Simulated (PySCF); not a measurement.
Calculation: PBE0-D4/def2-TZVP (PySCF). All species are isolated molecules in the gas phase. One relaxed conformer stands for a flexible species; it need not be the lowest. Delta-SCF ions had no search for a lower state. Excitations are Tamm–Dancoff values on a coarser integration grid. The basis has no diffuse functions, so Rydberg states are missing or too high.

Reference species (SMILES): `[SiH3][SiH](N)N` (neutral, multiplicity 1).

```
Item                                      Result
--------------------------------------  --------
vertical ionisation energy (Delta-SCF)   9.14 eV
T1 excitation (TDA)                      5.62 eV
HOMO                                    -7.11 eV
```

Changed species: `N[SiH2][SiH2]N`.

Problem. Give the shifts of the vertical ionisation energy (Delta-SCF), T1 excitation (TDA) and HOMO.

Solution. the vertical ionisation energy (Delta-SCF) falls by 0.16 eV, to 8.98 eV; the T1 excitation (TDA) falls by 0.45 eV, to 5.17 eV; the HOMO goes up by 0.03 eV, to -7.08 eV.
